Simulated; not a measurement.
The numbers below are computed, except where a source is named.
Ionisation ladder of tin, from Sn XVI to Sn XXI. Each ion is in the ground configuration listed by NIST, and IE = E(next ion) - E(this ion). Code: a radial shooting solver on a logarithmic mesh with Libxc functionals. Model: scalar-relativistic Kohn-Sham, PBE, spin-polarised, spherical densities, finite nucleus; open shells are filled with parallel spins first (spin-orbit coupling, left out, can overturn this in heavy ions); Fermi nuclear charge, rms radius 4.6519 fm.

species       configuration  E (hartree)  IE, Delta-SCF (eV)  -e(HOMO) (eV)     HOMO  <r> HOMO (bohr)  IE, NIST (eV)    kind  error (eV)
Sn XVI    [Ar] 3d10 4s2 4p5  -6095.18178              410.81         397.27  4p down            0.781            407  theory        +3.8
Sn XVII   [Ar] 3d10 4s2 4p4  -6080.08474              438.06         424.60  4p down            0.772            437  theory        +1.1
Sn XVIII  [Ar] 3d10 4s2 4p3  -6063.98618              474.07         459.80    4p up            0.762            466  theory        +8.1
Sn XIX    [Ar] 3d10 4s2 4p2  -6046.56435              502.91         488.64    4p up            0.753            506  theory        -3.1
Sn XX     [Ar] 3d10 4s2 4p1  -6028.08260              531.60         517.45    4p up            0.745            537  theory        -5.4
Sn XXI        [Ar] 3d10 4s2  -6008.54660              612.67         598.02       4s            0.714            608  theory        +4.7

Reference values: NIST Atomic Spectra Database (exp. = measured, semi-emp. = semi-empirical, theory = theoretical value adopted there). The ionisation energy per charge of the ion left behind rises most, in proportion, at Sn XXI ([Ar] 3d10 4s2), from 26.580 to 29.175 eV. Open shells are spherical and high-spin; term and fine-structure splittings are not resolved. Spin-orbit splitting is averaged out at the scalar-relativistic level.

Run times: 7 timed runs behind this took 0.13 to 2.7 s of wall time each (median 0.15 s), on one thread (processor not recorded).
